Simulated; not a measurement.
Sg2+, configuration [Rn] 5f14 6d3 7s1. All-electron calculation, scalar-relativistic Kohn-Sham, LDA (Slater exchange, VWN5 correlation), spin-unpolarised, spherical densities, finite nucleus; Fermi nuclear charge, rms radius 5.97 fm (estimated from 0.836 A^(1/3) + 0.57 fm); hard spherical wall at 15 bohr. Program: a radial shooting solver on a logarithmic mesh with Libxc functionals.

Unscreened Slater integrals over Kohn-Sham orbitals (hartree). Empty in this configuration: 7p.

integral,value
"F0(6d,6d)",0.43978
"F2(6d,6d)",0.23324
"F4(6d,6d)",0.15512
"F0(6d,7s)",0.37459
"G2(6d,7s)",0.14294
"F0(6d,5f)",0.55213
"F2(6d,5f)",0.16057
"F4(6d,5f)",0.079822
"G1(6d,5f)",0.065258
"G3(6d,5f)",0.054210
"G5(6d,5f)",0.042412
"F0(6d,6p)",0.51354
"F2(6d,6p)",0.24386
"G1(6d,6p)",0.26690
"G3(6d,6p)",0.16727
"F0(6d,7p)",0.30100
"F2(6d,7p)",0.11848
"G1(6d,7p)",0.068786
"G3(6d,7p)",0.053120
"F0(7s,7s)",0.33949
"F0(7s,5f)",0.42997
"G3(7s,5f)",0.021110
"F0(7s,6p)",0.40949
"G1(7s,6p)",0.048655
"F0(7s,7p)",0.28502
"G1(7s,7p)",0.15389
"F0(5f,5f)",1.0522
"F2(5f,5f)",0.52929
"F4(5f,5f)",0.34939
"F6(5f,5f)",0.25817
"F0(5f,6p)",0.76931
"F2(5f,6p)",0.31809
"G2(5f,6p)",0.17498
"G4(5f,6p)",0.13443
"F0(5f,7p)",0.32949
"F2(5f,7p)",0.050922
"G2(5f,7p)",0.012902
"G4(5f,7p)",0.011580
"F0(6p,6p)",0.66093
"F2(6p,6p)",0.36185
"F0(6p,7p)",0.31795
"F2(6p,7p)",0.080641
"G0(6p,7p)",0.014114
"G2(6p,7p)",0.019756
"F0(7p,7p)",0.25472
"F2(7p,7p)",0.14131

Derived for the open shells (J is the average intra-shell exchange parameter used in DFT+U). 6d: Racah B = F2/49 - 5 F4/441 = 0.003001 hartree, C = 35 F4/441 = 0.01231 hartree, C/B = 4.10, F4/F2 = 0.665, J = (F2 + F4)/14 = 0.02774 hartree.

Timing: the calculation behind this took 0.22 s on one thread (processor not recorded).
